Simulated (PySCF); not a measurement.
Job file and geometry (Å, from GFN2-xTB) of an NMR shielding run on SMILES C=C[C@H](BC1CC1)[Se]C, C$_{7}$H$_{13}$BSe, PySCF, GIAO PBE0/pcSseg-1 NMR shielding, non-relativistic, gas phase; density fitting, a coarse starting grid and PySCF grid level 2 are the driver's defaults:

```
$ OMP_NUM_THREADS=1 python probes_run.py task.json out

{"job": {"kind": "nmr", "xc": "PBE0", "basis": "pcSseg-1"}, "charge": 0, "multiplicity": 1}
C      3.541555    -1.180181     0.105272
C      2.514874    -0.744918    -0.609609
C      1.269605    -0.229851    -0.028269
B     -0.124931    -0.510748    -0.687527
C     -1.429499    -0.526721     0.173636
C     -2.630325    -1.321364    -0.289912
C     -2.683566     0.163055    -0.328177
Se     0.846123     1.635353    -0.740308
C      0.107388     2.411254     0.897189
H      3.535187    -1.149451     1.183068
H      4.419412    -1.599356    -0.355474
H      2.542788    -0.793407    -1.691498
H      1.333618    -0.122133     1.055379
H     -0.157375    -0.830310    -1.817163
H     -1.318419    -0.502693     1.255607
H     -2.549742    -1.853961    -1.224947
H     -3.213934    -1.839720     0.456639
H     -2.633754     0.652981    -1.289165
H     -3.306686     0.677869     0.389451
H     -0.792456     1.871971     1.177798
H      0.853392     2.362768     1.687189
H     -0.133666     3.448951     0.679972
```

**Question.** What does the program print?

**Answer.** 
```
coarse grid: 80912 points
cycle   1  E = -2699.8935413915  dE =  3.967e-02  |g| = 8.276e-01  |ddm| = 4.327e+00
cycle   2  E = -2699.8618931856  dE =  3.165e-02  |g| = 7.579e-01  |ddm| = 1.157e+00
cycle   3  E = -2699.9613309512  dE = -9.944e-02  |g| = 1.793e-01  |ddm| = 8.766e-01
cycle   4  E = -2699.9693627783  dE = -8.032e-03  |g| = 5.216e-02  |ddm| = 2.631e-01
cycle   5  E = -2699.9701020047  dE = -7.392e-04  |g| = 1.436e-02  |ddm| = 6.233e-02
cycle   6  E = -2699.9701511402  dE = -4.914e-05  |g| = 4.605e-03  |ddm| = 1.911e-02
cycle   7  E = -2699.9701563402  dE = -5.200e-06  |g| = 1.734e-03  |ddm| = 5.955e-03
final grid: 172576 points
cycle   8  E = -2699.9702252795  dE =  1.108e-06  |g| = 2.764e-03  |ddm| = 4.929e-03
cycle   9  E = -2699.9702212384  dE =  4.041e-06  |g| = 4.793e-03  |ddm| = 6.131e-03
cycle  10  E = -2699.9702272284  dE = -5.990e-06  |g| = 3.553e-04  |ddm| = 4.016e-03
cycle  11  E = -2699.9702272598  dE = -3.140e-08  |g| = 3.869e-05  |ddm| = 3.571e-04
cycle  12  E = -2699.9702272601  dE = -2.565e-10  |g| = 6.821e-06  |ddm| = 3.492e-05
converged SCF energy = -2699.9702272601

GIAO shielding tensors (ppm)
atom      isotropic    diamagn.    paramagn.     s11        s22        s33       span
  0 C       66.550     253.278    -186.728    -43.074     84.921    157.804    200.878
  1 C       37.741     253.318    -215.577    -84.089     47.099    150.214    234.302
  2 C      116.609     254.573    -137.964     86.207    116.795    146.825     60.619
  3 B       78.841     187.332    -108.491     35.299     85.814    115.410     80.111
  4 C      183.872     248.257     -64.385    151.260    173.390    226.965     75.706
  5 C      174.905     253.579     -78.674    146.791    175.862    202.062     55.271
  6 C      178.100     251.822     -73.722    149.527    178.289    206.482     56.955
  7 Se    1883.546    3002.357   -1118.812   1377.017   1774.841   2498.779   1121.762
  8 C      171.236     250.185     -78.949    150.791    169.287    193.630     42.839
  9 H       26.084      31.878      -5.795     22.089     25.189     30.973      8.884
 10 H       26.372      27.321      -0.949     23.228     25.043     30.845      7.617
 11 H       25.756      30.878      -5.122     22.173     23.931     31.163      8.990
 12 H       28.406      36.749      -8.343     24.241     26.931     34.047      9.806
 13 H       28.248      32.012      -3.764     23.888     29.790     31.067      7.179
 14 H       32.118      33.880      -1.762     24.733     30.737     40.884     16.152
 15 H       30.887      31.029      -0.142     24.762     28.182     39.717     14.956
 16 H       30.829      30.158       0.671     24.725     26.536     41.226     16.501
 17 H       31.287      31.425      -0.139     25.965     28.701     39.193     13.228
 18 H       30.842      30.483       0.359     25.523     26.546     40.457     14.934
 19 H       29.380      33.079      -3.700     21.918     30.454     35.768     13.850
 20 H       29.696      31.025      -1.329     23.337     27.124     38.628     15.291
 21 H       30.181      29.662       0.518     24.279     25.977     40.287     16.008
```

Relativistic effects, spin–orbit coupling among them, are left out; they matter for Se and for the light atoms bonded to it.

Size and cost of the density-fitted run: 242 basis functions, 110 s wall time on 1 thread of an Arm Neoverse N1, shared host; peak memory 1.2 GiB.
